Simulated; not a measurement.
An input meant for the cluster Ge3C2 (charge 0, singlet; scaled by 0.92).

```yaml
crystal:
  periodic: [false, false, false]
  atoms:
    - {symbol: Ge, position_ang: [1.811459, -0.659699, -1.074474]}
    - {symbol: Ge, position_ang: [-1.850587, 0.744659, 1.067396]}
    - {symbol: Ge, position_ang: [0.008313, -1.141968, 0.482420]}
    - {symbol: C, position_ang: [-0.497453, 0.713602, 0.067245]}
    - {symbol: C, position_ang: [0.528268, 0.343406, -0.542587]}
basis:
  gaussian: {orbitals: pcseg-2, final_grid: {core_spheres: 1, valence_spheres: 1, degree: 3}}
hamiltonian: {xc: {name: PBE}}
scf: {lower_state_search: off}
```

```sh
$ dft run in.yaml --threads 4 --pin off --events-out ev --progress --plain --max-ram 8704MiB
```

Shortened log:

```
Functional definition: PBE
1436 factors; their error is unknown
mean field evaluation 1: about -171557.4542 eV, gradient 1.4e2 eV
mean field evaluation 2: about -171233.1828 eV, gradient 2.4e2 eV
mean field evaluation 4: about -171597.9454 eV, gradient 3.7e1 eV
mean field evaluation 8: about -171601.6436 eV, gradient 2.9e0 eV
mean field evaluation 16: about -171600.8248 eV, gradient 2.8e2 eV
mean field evaluation 32: about -171869.0012 eV, gradient 2.8e0 eV
mean field evaluation 64: about -172051.9843 eV, gradient 2.1e-1 eV
mean field evaluation 96: about -171891.8586 eV, gradient 2.3e-5 eV
a density is far from that of the atoms, so the factors are made again for it
1991 factors; integrals over basis functions are off by at most 3.8e-5 eV
mean field evaluation 128: about -171890.4261 eV, gradient 1.2e1 eV
mean field -171891.84688270 eV, -6316.9088604607 hartree, gradient 2.8e-6 eV, S^2 0.000000; 0 other end points of the search recorded, 0 dependent functions left out
reference -171891.84688474 eV, -6316.9088605355 hartree; 54, 54 occupied and 135, 135 virtual orbitals, 1991 factors
Total energy: -171891.84688474 eV, -6316.9088605355 hartree
Checks for a lower state left out: stability, starts, cluster_reference, orbital_swaps, neighbouring_geometries, increment
```

In this input the integration grid is far too coarse. The run converged. The result belongs to that input, not to the species as meant.

The run behind this (5 atoms in its input) needed 52 s on 4 threads of Intel Xeon at 2.7 GHz. The host was shared with other jobs. The program was a development build.
